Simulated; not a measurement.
Consider the substitution at a C–B bond: `CBC` + `[NH2][AlH][OH]` → `C[NH][AlH][OH]` + `BC`.

Isolated molecules relaxed with PBE0-D4/def2-TZVP; ΔE leaves out vibrations. CCSD(T)/CBS is the MP2 limit (def2-TZVPP, def2-QZVPP) plus CCSD(T) − MP2 in def2-TZVPP, frozen cores. This one scheme is used for every species. Functionals use def2-TZVPP. B3LYP here is the variant with VWN-RPA as its local correlation; programs differ in this. HSE06 is defined as in plane-wave codes. One conformer a species, not always the lowest.

| level | ΔE (kJ/mol) | difference from CCSD(T)/CBS |
| --- | --- | --- |
| LDA (SPW92) | 102.0 | 4.2 |
| PBE-D4 | 97.7 | -0.1 |
| revPBE-D4 | 94.8 | -3.0 |
| r2SCAN-D4 | 101.9 | 4.1 |
| B97M-V | 104.4 | 6.6 |
| PBE0-D4 | 98.2 | 0.4 |
| B3LYP-D4 | 94.1 | -3.7 |
| HSE06-D4 | 98.2 | 0.4 |
| BHLYP-D4 | 93.7 | -4.1 |
| CAM-B3LYP-D4 | 95.1 | -2.7 |
| ωB97X-V | 94.0 | -3.8 |
| ωB97M-V | 98.3 | 0.5 |
| B2PLYP | 96.0 | -1.8 |
| PBE-QIDH | 98.7 | 0.9 |
| PBE | 98.6 | 0.8 |
| revPBE | 97.3 | -0.5 |
| BLYP | 94.4 | -3.4 |
| r2SCAN | 102.1 | 4.3 |
| PBE0 | 99.0 | 1.2 |
| B3LYP | 95.4 | -2.4 |
| r2SCANh | 102.0 | 4.2 |
| r2SCAN0 | 101.7 | 3.9 |
| HSE06 | 98.9 | 1.1 |
| BHLYP | 94.9 | -2.9 |
| CAM-B3LYP | 95.9 | -1.9 |
| LC-ωPBE | 99.1 | 1.3 |
| RPA@PBE/def2-TZVPP | 86.4 | -11.4 |
| HF/def2-SVP | 80.9 | -16.9 |
| MP2/def2-SVP | 88.4 | -9.4 |
| CCSD/def2-SVP | 83.5 | -14.3 |
| CCSD(T)/def2-SVP | 83.2 | -14.6 |
| HF/def2-TZVPP | 88.9 | -8.9 |
| SCS-MP2/def2-TZVPP | 92.5 | -5.3 |
| CCSD/def2-TZVPP | 94.8 | -3.0 |
| HF/def2-QZVPP | 89.1 | -8.7 |
| MP2/def2-QZVPP | 100.0 | 2.2 |
| SCS-MP2/def2-QZVPP | 94.4 | -3.4 |
| HF/CBS(def2) | 89.1 | -8.7 |
| MP2/CBS(def2) | 101.2 | 3.4 |
| CCSD/CBS(def2) | 97.6 | -0.2 |
| CCSD(T)/CBS | 97.8 | 0 |

Largest T1 diagnostic among the species: 0.011.

Leaving LDA and LC-ωPBE aside and taking each functional with its dispersion term where it has one, the values, not all of them listed here, spread over 11.7 kJ/mol, from BLYP-D4 to B97M-V. LDA lies +3.5 kJ/mol from PBE without D4. At CCSD(T), def2-SVP lies −14.6 kJ/mol from the extrapolated value and def2-TZVPP −2.9 kJ/mol. In def2-TZVPP, CCSD(T) changes the Hartree–Fock value by +6.0 kJ/mol (the triples alone add +0.2 kJ/mol) and MP2 changes it by +9.4 kJ/mol.

CCSD(T)/CBS has its own doubt, a few kJ/mol and more with outer-core shells, so smaller differences from it don't rank the levels.

Wall times of runs on species here (7 to 10 atoms): revPBE-D4/def2-TZVPP single point (4 runs), 1.2 to 2.7 s each on 2 threads; PBE-D4/def2-TZVPP single point (4 runs), 1.5 to 2.6 s each on 2 threads; CAM-B3LYP-D4/def2-TZVPP single point (4 runs), 1.6 to 3.5 s each on 2 threads; CCSD(T)/def2-QZVPP single point (2 runs), 4.5 to 6.5 s each on one NVIDIA H100 GPU, with 2 threads; wB97M-V/def2-TZVPP single point (4 runs), 3.8 to 12 s each on 2 threads; PBE0-D4/def2-TZVP vibrational analysis (4 runs), 38 s to 2.1 min each on 2 threads. The processor was Arm Neoverse V2 (where recorded). Some hosts and some GPUs were shared with other jobs. The program was a development build.
